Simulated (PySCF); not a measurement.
UHF on Bk (berkelium, neutral)

Configuration: [Rn] 5f10 7s1, one real determinant (an excited configuration). All numbers are calculated (PySCF 2.14, scalar relativity by spin-free X2C-1e, in cc-pVDZ-X2C).

* Total energy: -32068.886207 hartree
* One-electron energy: -43493.8389 hartree
* Hartree (Coulomb) energy: 11953.9487 hartree
* Exchange energy: -528.9960 hartree
* ⟨S²⟩: 8.8038
* ⟨L²⟩: 33.672
* Sum of ⟨r⟩: 57.24 bohr
* Sum of ⟨r²⟩: 88.88 bohr²
* Traceless quadrupole moment −½Σ⟨3z² − r²⟩ along its main axis: 0.229 e·bohr²
* Langevin diamagnetic susceptibility: -70.4 ×10⁻⁶ cm³/mol

| shell | electrons | mean orbital energy (eV) | spread (eV) | rms radius, mean of both spins (bohr) |
| --- | --- | --- | --- | --- |
| 1s α | 1 | -132273.2 | 0 | 0.0140 |
| 1s β | 1 | -132273.2 | 0 | 0.0140 |
| 2s α | 1 | -25420.2 | 0 | 0.0570 |
| 2s β | 1 | -25420.1 | 0 | 0.0570 |
| 2p α | 3 | -20931.9 | 0.019 | 0.0545 |
| 2p β | 3 | -20931.9 | 0.015 | 0.0545 |
| 3s α | 1 | -6613.6 | 0 | 0.146 |
| 3s β | 1 | -6612.7 | 0 | 0.146 |
| 3p α | 3 | -5363.6 | 0.077 | 0.152 |
| 3p β | 3 | -5362.6 | 0.028 | 0.152 |
| 3d α | 5 | -4268.6 | 0.115 | 0.140 |
| 3d β | 5 | -4267.5 | 0.170 | 0.140 |
| 4s α | 1 | -1779.9 | 0 | 0.312 |
| 4s β | 1 | -1779.3 | 0 | 0.312 |
| 4p α | 3 | -1364.4 | 0.113 | 0.337 |
| 4p β | 3 | -1363.8 | 0.106 | 0.337 |
| 4d α | 5 | -944.58 | 0.186 | 0.353 |
| 4d β | 5 | -943.98 | 0.103 | 0.353 |
| 4f α | 7 | -523.38 | 0.270 | 0.346 |
| 4f β | 7 | -521.96 | 1.524 | 0.346 |
| 5s α | 1 | -416.05 | 0 | 0.641 |
| 5s β | 1 | -412.70 | 0 | 0.641 |
| 5p α | 3 | -282.07 | 0.333 | 0.720 |
| 5p β | 3 | -277.46 | 0.122 | 0.720 |
| 5d α | 5 | -137.50 | 0.645 | 0.849 |
| 5d β | 5 | -130.42 | 1.204 | 0.849 |
| 6s α | 1 | -61.962 | 0 | 1.46 |
| 6s β | 1 | -58.000 | 0 | 1.46 |
| 6p α | 3 | -27.606 | 0.338 | 1.84 |
| 6p β | 3 | -24.767 | 0.045 | 1.84 |
| 5f α | 7 | -6.405 | 0.966 | 1.49 |
| 7s α | 1 | -4.453 | 0 | 5.17 |
| 5f β | 3 | -3.104 | 0.441 | 1.49 |

⟨L²⟩ = 33.67 against 42 for a pure I term, so this real determinant mixes terms. Spin-orbit coupling, absent here, splits the open shell strongly.

Densities and radii are taken from the X2C orbitals without a picture-change correction, which distorts them close to the nucleus.

Spin-orbit constants ζ (cm⁻¹) from the X2C one-electron operator on these orbitals: bare nucleus, nucleus screened by l(l+1)(2l+1)/3 electrons, and screened by the Breit-Pauli mean field of the electrons.

```csv
shell,bare,screened nucleus,mean field
2p,23260000,22780000,n/a
3p,5502000,5389000,n/a
3d,812000,728300,n/a
4p,1475000,1444000,n/a
4d,202400,181600,n/a
4f,49030,34880,n/a
5p,352600,345400,n/a
5d,40030,35900,n/a
5f,4602,3274,n/a
6p,52470,51380,n/a
```

To first order the Landé constant is A = -654.7 cm⁻¹, so the lowest level has J = 17/2 and lies 1.22 eV below the centre of the term. This holds in LS coupling only.
